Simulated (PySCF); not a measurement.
Calculation: PySCF with B3LYP-D3(BJ)/def2-TZVP // PBE-D3(BJ)/def2-SVP. Isolated molecules, 0 K electronic values unless said otherwise. B3LYP has the VWN-RPA correlation part, as in Gaussian. 

Reference species: [Ti(CH3)3(H)] (neutral, multiplicity 1).

| Property | Value |
|---|---|
| coordination number | 4 |
| charge on the central atom (Mulliken) | 1.03 e |

Changed species: [Ti(CH3)4] (0 of 4 CH3 replaced by H; the reference has 1 of 4 CH3 replaced by H).

Problem. Predict the effect on the coordination number and charge on the central atom (Mulliken).

Solution. the coordination number stays essentially unchanged; the charge on the central atom (Mulliken) rises by 0.22 e, to 1.25 e.
